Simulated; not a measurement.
`[OH][Hf]([OH])([F])[F]` + `C[Se][InH2]` → `C[Se][Hf]([OH])([F])[F]` + `[OH][InH2]`  (redistribution)

Computed with an electronic-structure code on PBE0-D4/def2-TZVP structures; ΔE is electronic, products minus reactants. CCSD(T)/CBS is the MP2 limit (def2-TZVPP, def2-QZVPP) plus CCSD(T) − MP2 in def2-TZVPP, frozen cores. Functionals use def2-TZVPP. B3LYP here is the variant with VWN-RPA as its local correlation; programs differ in this. def2 core potentials past Kr. For Hf, In, Se outer-core shells are correlated without core-valence functions, which leaves a few kJ/mol of doubt a bond. Scalar relativity is left out up to krypton. One conformer a species, not always the lowest.

Q: Is it downhill or uphill in electronic energy at CCSD(T)/CBS, and by how much? (Best estimate.)

A: the program gave: Uphill: ΔE = +111.3 kJ/mol.

Q: What do these levels give: PBE-D4, PBE0-D4, B3LYP-D4, ωB97M-V, r2SCAN, HF/def2-TZVPP, SCS-MP2/def2-TZVPP, HF/def2-QZVPP, MP2/def2-QZVPP, SCS-MP2/def2-QZVPP, MP2/CBS(def2), CCSD/CBS(def2)? (Best estimate.)

A: the program gave: PBE-D4 107.0, PBE0-D4 114.6, B3LYP-D4 115.2, ωB97M-V 115.2, r2SCAN 111.0, HF/def2-TZVPP 128.8, SCS-MP2/def2-TZVPP 110.5, HF/def2-QZVPP 127.5, MP2/def2-QZVPP 110.6, SCS-MP2/def2-QZVPP 111.3, MP2/CBS(def2) 111.8, CCSD/CBS(def2) 115.9 kJ/mol.

Largest T1 diagnostic among the species: 0.017.

From PBE to PBE0 (25 % exact exchange), in def2-TZVPP and without D4, ΔE moves by +7.7 kJ/mol. In def2-TZVPP, CCSD(T) changes the Hartree–Fock value by −19.3 kJ/mol (the triples alone add −4.6 kJ/mol) and MP2 changes it by −18.7 kJ/mol.

Wall times of runs on species here (5 to 10 atoms): PBE-D4/def2-TZVPP single point (4 runs), 1 to 10 s each on 2 to 4 threads, plus one NVIDIA H100 GPU for one of the runs; PBE0-D4/def2-TZVP vibrational analysis (3 runs), 24 s to 7.5 min each on 2 to 4 threads. They ran on various AMD EPYC and Arm Neoverse processors. The hosts and some GPUs were shared, so the times are rough. The program was a development build.
